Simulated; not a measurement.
Someone proposes this structure and relaxes it. [Cl2HSi]+, multiplicity 3.

```xyz
4

Cl    -1.7016    -0.7983     0.0522
Si    -0.0196     0.0879    -0.0010
Cl     1.7133    -0.8388    -0.0082
H      0.0078     1.5493    -0.0430
```
Charge +1, spin multiplicity 3.

### Question
Does this structure survive relaxation with PBE0/def2-TZVP, unrestricted as run, and what comes out?

### Answer
After 12 energy evaluations the energy has fallen by 45.8 kcal/mol and the intended bonds are there. The end point (C1): minimum.

Final geometry:
```xyz
4

Cl    -1.8136    -0.6743    -0.1471
Si    -0.1085    -0.0650     0.6689
Cl     1.6951    -0.4754    -0.2089
H      0.2269     1.2148    -0.3128
```

At this level the state lies 79.1 kcal/mol above the end found at multiplicity 1. At the end point <S²> = 2.01. Bonds are judged by distance (1.2 times the sum of covalent radii, 1.32 for bridging hydrogen, 1.5 where pieces are held stiffly; atoms across a flat four-ring of two O, N, S or halogen bridges, and doubly bridged s-block atoms, are not joined).
